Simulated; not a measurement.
Reactions of F$_{2}$H$_{5}$NO$_{2}$Si$_{2}$, SMILES `O[SiH](F)N[SiH](O)F`.

Computed with an electronic-structure code on PBE0-D4/def2-TZVP structures; ΔE is electronic, products minus reactants. CCSD(T)/CBS adds triple-zeta CCSD(T) − MP2 to the extrapolated MP2 energy (def2 sets, frozen cores). This one scheme is used for every species. Functionals use def2-TZVPP. Elements past krypton have def2 core potentials. For Ge, Se, Te outer-core shells are correlated without core-valence functions, which leaves a few kJ/mol of doubt a bond. Scalar relativity is left out up to krypton. Each species was taken in one conformer, which may not be the lowest.

| reaction | CCSD(T)/CBS(def2) (kcal/mol) |
| --- | --- |
| `O[Si@@H](F)N[Si@@H](O)F` + `NC(F)[SiH2]O` → `N[C@@H](F)[Si@@H](O)F` + `O[SiH2]N[SiH](O)F` | 1.4 |
| `O[Si@@H](F)N[Si@@H](O)F` + `[OH][GeH2][SiH](O)Cl` → `[OH][GeH2][SiH](O)F` + `O[Si@H](F)N[Si@H](O)Cl` | ? |
| `O[Si@@H](F)N[Si@@H](O)F` + `N[SiH](O)Cl` → `O[Si@H](F)N[Si@H](O)Cl` + `N[SiH](O)F` | ? |
| `O[Si@@H](F)N[Si@@H](O)F` + `CN([SiH2]O)[SiH2]O` → `CN([SiH2]O)[SiH](O)F` + `O[SiH2]N[SiH](O)F` | ? |
| `O[Si@@H](F)N[Si@@H](O)F` + `FC#C[TeH]` → `O[SiH](F)N[Si](O)(F)F` + `C#C[TeH]` | -72.5 |
| `O[Si@@H](F)N[Si@@H](O)F` + `B[Se][SiH2]C` → `C[Si@H](O)N[Si@@H](O)F` + `B[Se][SiH2]F` | 6.3 |
| `O[Si@@H](F)N[Si@@H](O)F` + `O[SiH2]C[SiH](O)Cl` → `O[Si@H](Cl)C[Si@@H](O)F` + `O[SiH2]N[SiH](O)F` | 3.2 |
| `O[Si@@H](F)N[Si@@H](O)F` + `[NH2][GeH2][OH]` → `[OH][GeH2][NH][SiH](O)F` + `N[SiH](O)F` | -4.1 |
| `O[Si@@H](F)N[Si@@H](O)F` + `F[SiH2][O][GeH3]` → `O[SiH](F)[O][GeH3]` + `O[SiH](F)N[SiH2]F` | -0.2 |

(1) Fill in the missing values. (An estimate is asked.)

Largest T1 diagnostic: 0.013, for `B[Se][SiH2]F`.

Results:

(1) The program gave: `O[Si@@H](F)N[Si@@H](O)F` + `[OH][GeH2][SiH](O)Cl` → `[OH][GeH2][SiH](O)F` + `O[Si@H](F)N[Si@H](O)Cl`: +3.4 kcal/mol; `O[Si@@H](F)N[Si@@H](O)F` + `N[SiH](O)Cl` → `O[Si@H](F)N[Si@H](O)Cl` + `N[SiH](O)F`: -0.6 kcal/mol; `O[Si@@H](F)N[Si@@H](O)F` + `CN([SiH2]O)[SiH2]O` → `CN([SiH2]O)[SiH](O)F` + `O[SiH2]N[SiH](O)F`: +0.2 kcal/mol.

Wall-clock times of runs on species here (5 to 15 atoms): PBE0-D4/def2-TZVPP single point (24 runs), 1.2 to 14 s each on 2 to 4 threads, plus one NVIDIA H100 GPU for 11 of the runs; PBE0-D4/def2-TZVP vibrational analysis (9 runs), 47 s to 2.5 min each on 2 to 4 threads. They ran on various AMD EPYC, Arm Neoverse and Intel Xeon processors (where recorded). Some hosts and some GPUs were shared, so the times are rough. The program was a development build.
